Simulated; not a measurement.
Input:

Input:
```yaml
crystal:
  periodic: [false, false, false]
  atoms:
    - {symbol: C, position_ang: [2.66862050, -0.07382175, -0.61353991]}
    - {symbol: C, position_ang: [1.17550568, 0.21824551, -0.72659158]}
    - {symbol: C, position_ang: [0.38935059, -0.27509102, 0.49549779]}
    - {symbol: C, position_ang: [-1.08439323, 0.03183206, 0.44291221]}
    - {symbol: C, position_ang: [-1.65120787, 0.87762972, 1.29953845]}
    - {symbol: C, position_ang: [-1.87886856, -0.66499777, -0.62567867]}
    - {symbol: H, position_ang: [3.09779971, 0.40901695, 0.26762802]}
    - {symbol: H, position_ang: [3.21239215, 0.28618963, -1.48875953]}
    - {symbol: H, position_ang: [2.85336974, -1.14713831, -0.52425562]}
    - {symbol: H, position_ang: [0.78235991, -0.24919951, -1.63295985]}
    - {symbol: H, position_ang: [1.01388174, 1.29425314, -0.83836023]}
    - {symbol: H, position_ang: [0.52805006, -1.35980667, 0.58291424]}
    - {symbol: H, position_ang: [0.81901500, 0.16966379, 1.39659988]}
    - {symbol: H, position_ang: [-2.71016274, 1.10227201, 1.26046616]}
    - {symbol: H, position_ang: [-1.07371040, 1.37273272, 2.07080194]}
    - {symbol: H, position_ang: [-2.93971477, -0.42706071, -0.55422325]}
    - {symbol: H, position_ang: [-1.76222250, -1.75034301, -0.54840086]}
    - {symbol: H, position_ang: [-1.53510079, -0.38336033, -1.62428049]}
basis:
  gaussian:
    orbitals: def2-TZVPD
hamiltonian:
  xc: {name: wB97M-V}
magnetization: {spin_polarized: true, initial_magnetization: 2}
```

Problem. What final total energy does it print?

Solution. -235.62567 Eh (wB97M-V/def2-TZVPD). This is the unrestricted triplet of 2-methylpent-1-ene (⟨S²⟩ = 2.006), a single point with the C=C bond untwisted; the molecule's ground state is the closed-shell singlet. The basis has 330 functions.
